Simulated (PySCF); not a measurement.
All values below come from TPSSh-D3(BJ)/def2-TZVP // r2SCAN-D4/def2-SVP run with PySCF. Gas-phase values, no solvent. One relaxed conformer stands for a flexible species; it need not be the lowest. 

Reference species: [Zn(OCH3)2] (neutral, multiplicity 1).

```json
{
 "charge on the central atom (meta-Löwdin)": "1.29 e",
 "HOMO–LUMO gap": "5.29 eV",
 "HOMO": "-6.63 eV",
 "charge on the central atom (Mulliken)": "0.55 e"
}
```

Changed species: [Zn(OCH3)(N(CH3)2)] (1 of 2 OCH3 replaced by N(CH3)2; the reference has 0 of 2 OCH3 replaced by N(CH3)2).

### Question
What does the change do to the charge on the central atom (meta-Löwdin), HOMO–LUMO gap, HOMO and charge on the central atom (Mulliken)?

### Answer
the charge on the central atom (meta-Löwdin) decreases by 0.09 e, to 1.20 e; the HOMO–LUMO gap decreases by 0.99 eV, to 4.30 eV; the HOMO rises by 1.39 eV, to -5.24 eV; the charge on the central atom (Mulliken) falls by 0.20 e, to 0.35 e.
